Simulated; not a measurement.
All-electron atom: Ti I in [Ne] 3s2 3p5.75 3d2 4s2 4p0.25 (fractional occupations, a model configuration). All-electron calculation, scalar-relativistic Kohn-Sham, PBEsol, spin-polarised, spherical densities, point nucleus; open shells are filled with parallel spins first. Program: a radial shooting solver on a logarithmic mesh with Libxc functionals.

Radial electron density D(r) = 4 pi r^2 rho(r):

r (bohr),D(r) (e/bohr),spin D(r)
0.01076,6.745,0.0000703
0.01423,10.07,0.000154
0.01883,14.31,0.000356
0.02511,19.22,0.000877
0.03323,23.54,0.00211
0.04396,25.97,0.00497
0.05817,25.38,0.0111
0.07697,22.29,0.0228
0.1027,19.60,0.0426
0.1358,20.97,0.0683
0.1797,25.74,0.0957
0.2378,27.88,0.130
0.3171,22.01,0.222
0.4196,12.46,0.467
0.5552,7.992,0.916
0.7346,9.477,1.40
0.9798,9.748,1.56
1.296,6.232,1.28
1.715,2.746,0.828
2.27,1.336,0.462
3.027,0.9440,0.223
4.005,0.5758,0.0925
5.3,0.2175,0.0341
7.012,0.04808,0.0118
9.352,0.006070,0.00299
12.37,0.0005010,0.000397

D(r) has 3 maxima, at r = 0.0480, 0.227, 0.869 bohr, and minima at 0.109, 0.569 bohr, inside which lie 2.14, 10.44 electrons.

The calculation behind this took 0.26 s on one thread of Arm Neoverse N1. The host was shared, so the time is rough.
